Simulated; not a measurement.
The numbers below are computed, except where a source is named.
The radon ion Rn3+, configuration [Hg] 6p3 (the NIST ground configuration).

Level of theory: Dirac Kohn-Sham, LDA (Slater exchange, Perdew-Wang correlation), spin-unpolarised, spherical densities, point nucleus; open shells fill j = l - 1/2 first (a radial shooting solver on a logarithmic mesh with Libxc functionals).

Energy parts (hartree):
| part | energy |
|---|---|
| total | -23606.8696 |
| kinetic | 28016.2467 |
| electron-nucleus | -60111.9733 |
| Hartree | 8899.8371 |
| exchange-correlation | -410.9800 |

Orbitals (lengths in bohr, moments of r in powers of bohr; <r^-3> diverges for s and p1/2):
1s1/2: occ. 2; eigenvalue (hartree) -3616.551; <r^2> 0.0003152; small-component weight 1.09e-01
2s1/2: occ. 2; eigenvalue (hartree) -658.8818; <r^2> 0.004697; small-component weight 2.54e-02
2p1/2: occ. 2; eigenvalue (hartree) -633.9982; <r^2> 0.003279; small-component weight 2.55e-02
2p3/2: occ. 4; eigenvalue (hartree) -532.9794; <r^-3> 27690; <r^2> 0.004454; small-component weight 2.21e-02
3s1/2: occ. 2; eigenvalue (hartree) -162.3980; <r^2> 0.03040; small-component weight 8.60e-03
3p1/2: occ. 2; eigenvalue (hartree) -151.1172; <r^2> 0.02749; small-component weight 8.56e-03
3p3/2: occ. 4; eigenvalue (hartree) -128.2724; <r^-3> 6666; <r^2> 0.03374; small-component weight 7.56e-03
3d3/2: occ. 4; eigenvalue (hartree) -109.9559; <r^-3> 1178; <r^2> 0.02555; small-component weight 7.45e-03
3d5/2: occ. 6; eigenvalue (hartree) -105.1714; <r^-3> 940.1; <r^2> 0.02722; small-component weight 7.19e-03
4s1/2: occ. 2; eigenvalue (hartree) -39.53668; <r^2> 0.1437; small-component weight 3.03e-03
4p1/2: occ. 2; eigenvalue (hartree) -34.57184; <r^2> 0.1447; small-component weight 2.94e-03
4p3/2: occ. 4; eigenvalue (hartree) -28.81960; <r^-3> 1689; <r^2> 0.1745; small-component weight 2.55e-03
4d3/2: occ. 4; eigenvalue (hartree) -20.78526; <r^-3> 274.8; <r^2> 0.1779; small-component weight 2.34e-03
4d5/2: occ. 6; eigenvalue (hartree) -19.71386; <r^-3> 213.8; <r^2> 0.1878; small-component weight 2.25e-03
4f5/2: occ. 6; eigenvalue (hartree) -9.21402; <r^-3> 49.69; <r^2> 0.1937; small-component weight 1.90e-03
4f7/2: occ. 8; eigenvalue (hartree) -8.95504; <r^-3> 46.87; <r^2> 0.1992; small-component weight 1.86e-03
5s1/2: occ. 2; eigenvalue (hartree) -8.50989; <r^2> 0.6613; small-component weight 8.90e-04
5p1/2: occ. 2; eigenvalue (hartree) -6.70575; <r^2> 0.7386; small-component weight 8.00e-04
5p3/2: occ. 4; eigenvalue (hartree) -5.49202; <r^-3> 352.9; <r^2> 0.9006; small-component weight 6.74e-04
5d3/2: occ. 4; eigenvalue (hartree) -2.90791; <r^-3> 43.18; <r^2> 1.267; small-component weight 4.87e-04
5d5/2: occ. 6; eigenvalue (hartree) -2.74306; <r^-3> 32.98; <r^2> 1.350; small-component weight 4.60e-04
6s1/2: occ. 2; eigenvalue (hartree) -1.85970; <r^2> 3.534; small-component weight 1.89e-04
6p1/2: occ. 2; eigenvalue (hartree) -1.39551; <r^2> 4.543; small-component weight 1.46e-04
6p3/2: occ. 1; eigenvalue (hartree) -1.21755; <r^-3> 51.52; <r^2> 5.549; small-component weight 1.21e-04

The highest occupied level is 6p3/2 at -33.131 eV. For comparison, the ionisation energy in NIST's Atomic Spectra Database is 37 eV (theoretical). In exact Kohn-Sham theory the highest level is minus the ionisation energy, but local and semilocal functionals leave it too shallow, through self-interaction and a potential that decays too fast; potentials with the right tail come closer.

Beside tabulated values, note that spin-unpolarised runs miss the spin-polarisation part of the exchange energy of open shells.

Timing: the calculation behind this took 0.2 s on one thread (processor not recorded).
